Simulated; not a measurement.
Reactions of C$_{2}$H$_{7}$AlSe (`C[CH2][AlH][SeH]`).

Gas-phase electronic energies from the program, PBE0-D4/def2-TZVP geometries. CBS: MP2 limit from def2 TZ/QZ plus the TZ coupled-cluster correction, frozen cores. This one scheme is used for every species. Functionals use def2-TZVPP. B3LYP here is the variant with VWN-RPA as its local correlation; programs differ in this. For Se outer-core shells are correlated without core-valence functions, which leaves a few kJ/mol of doubt a bond. Scalar relativity is left out up to krypton. One conformer a species, not always the lowest.

```csv
reaction,CCSD(T)/CBS(def2) (eV)
`C[CH2][AlH][SeH]` + `C=N` → `C=[N][AlH][CH2]C` + H₂Se,0.60
`C[CH2][AlH][SeH]` + PH₃ → `P[SeH]` + `C[CH2][AlH2]`,1.28
`C[CH2][AlH][SeH]` + `N[SiH3]` → `N[SiH2][AlH][SeH]` + `CC`,?
`C[CH2][AlH][SeH]` + H₂ → `C[CH2][AlH2]` + H₂Se,1.25
`C[CH2][AlH][SeH]` + H₂O → `C[CH2][AlH][OH]` + H₂Se,-0.05
`C[CH2][AlH][SeH]` + SiH₄ → `C[CH2][AlH2]` + `[SiH3][SeH]`,?
`C[CH2][AlH][SeH]` + `[SeH][SiH]([SeH])[SeH]` → `[SeH][Si]([SeH])([SeH])[SeH]` + `C[CH2][AlH2]`,0.75
`C[CH2][AlH][SeH]` + HCl → `Cl[CH2][AlH][SeH]` + CH₄,?
`C[CH2][AlH][SeH]` + H–F → `[F][AlH][SeH]` + `CC`,-2.00
`C[CH2][AlH][SeH]` + `OC(=S)N[SiH3]` → `[SiH3][NH][AlH][SeH]` + `CCC(O)=S`,-0.52
```

Question: Fill in the missing values. (Estimate.)

Answer: Computed: `C[CH2][AlH][SeH]` + `N[SiH3]` → `N[SiH2][AlH][SeH]` + `CC`: -0.05 eV; `C[CH2][AlH][SeH]` + SiH₄ → `C[CH2][AlH2]` + `[SiH3][SeH]`: +0.83 eV; `C[CH2][AlH][SeH]` + HCl → `Cl[CH2][AlH][SeH]` + CH₄: +0.11 eV.

Largest T1 diagnostic: 0.015, for `OC(=S)N[SiH3]`.

Wall-clock times of runs on species here (2 to 13 atoms): PBE0-D4/def2-TZVPP single point (25 runs), 0.05 to 8.5 s each on 2 to 4 threads, plus one NVIDIA H100 GPU for one of the runs; PBE0-D4/def2-TZVP vibrational analysis (19 runs), 0.15 s to 3.2 min each on 2 to 4 threads, plus one NVIDIA H100 GPU for one of the runs. They ran on various AMD EPYC, Arm Neoverse and Intel Xeon processors (where recorded). Some hosts and some GPUs were shared, and the program was a development build.
